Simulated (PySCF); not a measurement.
A geometry optimisation on `CCO[SiH](OCC)OCC`.

Method: PBE0-D3(BJ)/def2-SVP geometry optimisation, gas phase (PySCF 2.14.0). Start geometry: GFN2-xTB. The input is one job of a driver script: a line of settings, then coordinates in Å.

Input:
```
{"job": {"xc": "PBE0", "basis": "def2-SVP", "d3": "d3bj", "grid": 1, "kind": "geom"}, "charge": 0, "multiplicity": 1}
C     -0.248522     3.632786    -0.037455
C     -0.290870     2.395196    -0.921477
O      0.310029     1.316315    -0.255120
Si    -0.095058    -0.248565    -0.303483
O      0.704359    -1.018985     0.868845
C      2.044356    -0.925263     1.263689
C      3.005777    -0.739995     0.102434
O     -1.678700    -0.319179     0.001052
C     -2.574546    -1.392755     0.011559
C     -1.960789    -2.696819     0.491398
H      0.779626     3.861041     0.230650
H     -0.680779     4.482237    -0.559511
H     -0.811077     3.449079     0.873144
H     -1.326807     2.147502    -1.172312
H      0.263325     2.574393    -1.851792
H      0.213566    -0.825968    -1.616668
H      2.144018    -0.084645     1.959130
H      2.271139    -1.853043     1.801614
H      4.027899    -0.701577     0.468626
H      2.903170    -1.564299    -0.597211
H      2.769067     0.185686    -0.412895
H     -3.398043    -1.101598     0.673501
H     -2.974819    -1.523694    -1.002056
H     -2.728173    -3.463234     0.563455
H     -1.187377    -3.019198    -0.198806
H     -1.501818    -2.542804     1.462597
```

**Question.** What does the run print?

**Answer.** 
```
step   0  E = -752.47356772  max force = 0.018018
step   1  E = -752.47840394  max force = 0.002427
step   2  E = -752.47864870  max force = 0.001511
step   3  E = -752.47903299  max force = 0.003235
step   4  E = -752.47970328  max force = 0.005600
step   5  E = -752.48019201  max force = 0.004909
step   6  E = -752.48081855  max force = 0.003423
step   7  E = -752.48106629  max force = 0.001344
step   8  E = -752.48122028  max force = 0.001523
step   9  E = -752.48145253  max force = 0.004672
step  10  E = -752.48170336  max force = 0.003411
step  11  E = -752.48244191  max force = 0.003015
step  12  E = -752.48284879  max force = 0.004086
step  13  E = -752.48291009  max force = 0.004705
step  14  E = -752.48354156  max force = 0.003790
step  15  E = -752.48363731  max force = 0.001155
step  16  E = -752.48368204  max force = 0.001114
step  17  E = -752.48371067  max force = 0.001042
step  18  E = -752.48375229  max force = 0.000720
step  19  E = -752.48377171  max force = 0.000271
step  20  E = -752.48378367  max force = 0.000330
optimisation converged
```

Energies in Eh; «max force» is the largest Cartesian gradient component in Eh/bohr.

**Question.** Give the first gradient maximum in eV/Å.

**Answer.** With 1 Eh/bohr = 51.422 eV/Å, 0.927 eV/Å.

Main results: final energy -752.48378 Eh after 20 steps; dipole 1.33 D.

**Question.** Where do the atoms end?

**Answer.** 0.804 Å rms from the input after alignment:
```
atom  x, y, z in Å
C1     0.2697    3.6372    0.2362
C2    -0.4344    2.5364   -0.5216
O3     0.3882    1.3908   -0.5628
Si4   -0.1057   -0.1763   -0.6935
O5     1.1039   -1.1402   -0.1316
C6     1.7766   -0.9421    1.0963
C7     3.0356   -0.1247    0.9083
O8    -1.4951   -0.2659    0.2053
C9    -2.3798   -1.3618    0.2261
C10   -1.8936   -2.4726    1.1337
H11    1.2299    3.8832   -0.2413
H12   -0.3488    4.5472    0.2641
H13    0.4727    3.3227    1.2711
H14   -1.3989    2.2939   -0.0418
H15   -0.6555    2.8677   -1.5534
H16   -0.3695   -0.6336   -2.0789
H17    1.1099   -0.4552    1.8323
H18    2.0195   -1.9397    1.4989
H19    3.5691   -0.0062    1.8642
H20    3.7104   -0.6178    0.1926
H21    2.7842    0.8721    0.5176
H22   -3.3561   -0.9860    0.5745
H23   -2.5389   -1.7515   -0.7985
H24   -2.6304   -3.2894    1.1773
H25   -0.9388   -2.8861    0.7746
H26   -1.7378   -2.0924    2.1547
```

Time: 11 min wall. Hardware: Arm Neoverse V2, one thread, shared host.
Labels such as C1 count atoms from 1, the log's own numbers from 0.
